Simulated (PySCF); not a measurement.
# A single-point calculation

Sm(NC)3 (singlet in the valence; each metal's 4f electrons, 5 of them, lie in its core potential, out of spins and levels). PySCF 2.14.0, RKS PBE, Sm lcecp-1-TZVP with ECP51, N def2-TZVP, C def2-TZVP; non-relativistic Hamiltonian with scalar-relativistic core potentials where named; density fitting; no spin-orbit coupling. Purpose: basis and core treatment f-in-core-III/TZVP.

```python
mol = gto.M(atom='''
Sm    -0.00000     0.00000     0.00000
N      2.25686     0.00001    -0.00000
C      3.45681     0.00001    -0.00000
N     -1.12844     1.95450    -0.00000
C     -1.72841     2.99368    -0.00000
N     -1.12843    -1.95451     0.00000
C     -1.72839    -2.99369     0.00000''',
    basis={'Sm': 'lcecp-1-TZVP', 'N': 'def2-TZVP', 'C': 'def2-TZVP'},
    ecp={'Sm': 'lcecp-1-TZVP'},
    charge=0, spin=0)
mf = dft.RKS(mol, xc='PBE')
mf.grids.atom_grid = (75, 302)  # f atoms: unpruned, at least (60, 302)
mf = mf.density_fit()  # fitting sets: Sm AutoAux, N def2-universal-JKFIT, C def2-universal-JKFIT
mf.conv_tol = 1e-08; mf.max_cycle = 55
mf.kernel(dm0)  # dm0: free metal ions and neutral atoms
mf.nuc_grad_method().kernel()
```

Run from Python with OMP_NUM_THREADS=2; the lines above give its settings. Where DIIS fails, smearing, a level shift and second-order steps follow.
It took 19 s on 2 threads of Arm Neoverse V2, on a shared host.

Problem. Where do the frontier levels lie, over both spins?

Solution. HOMO -7.31 eV, LUMO -4.30 eV. The 4f levels lie in the core potential and are missing.

Problem. What are the Mulliken charges and spins?

Solution. 
```csv
atom,charge (e),spin (e)
Sm1,1.664,0.000
N2,-0.369,0.000
C3,-0.186,0.000
N4,-0.369,0.000
C5,-0.186,0.000
N6,-0.369,0.000
C7,-0.186,0.000
```
The spin of the 4f electrons in the core isn't counted.

Problem. What forces act on the atoms (eV/Å)?

Solution. 
```
Sm   0.00  0.00  0.00
N    0.90  0.00  0.00
C   -0.88  0.00  0.00
N   -0.45  0.78  0.00
C    0.44 -0.77  0.00
N   -0.45 -0.78  0.00
C    0.44  0.77  0.00
```
Forces carry noise of the integration grid, about 0.01 to 0.03 eV/Å.

The geometry was relaxed with PBE (Sm lcecp-1-SVP with ECP51, N def2-SVP, C def2-SVP).

An lcecp potential fixes the number of 4f electrons, so in runs with it no electron can move into or out of that shell.
